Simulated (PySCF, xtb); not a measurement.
silylmethoxysilane (CH8OSi2), SMILES [SiH3]CO[SiH3]. The values are those of a single conformer.

Harmonic wavenumbers (cm⁻¹) from GFN2-xTB run with xtb at its own minimum, in rising order: 42, 110, 128, 212, 267, 500, 538, 601, 631, 708, 744, 752, 773, 780, 785, 801, 818, 848, 1145, 1221, 1283, 1476, 2197, 2233, 2266, 2276, 2294, 2350, 2894, 2921.

**Question.** What does PySCF 2.14.0 with PBE-D3(BJ)/def2-SVP give at its own minimum? (The exact figures need the calculation; the answer reports its results.)

**Answer.** 44, 96, 137, 215, 227, 472, 538, 679, 706, 715, 751, 834, 872, 892, 905, 914, 919, 953, 1096, 1222, 1243, 1406, 2140, 2145, 2155, 2173, 2183, 2208, 2914, 2990. Paired by order, the mean absolute difference is 62 cm⁻¹ and the zero-point energies are 49.5 and 49.7 kcal/mol.
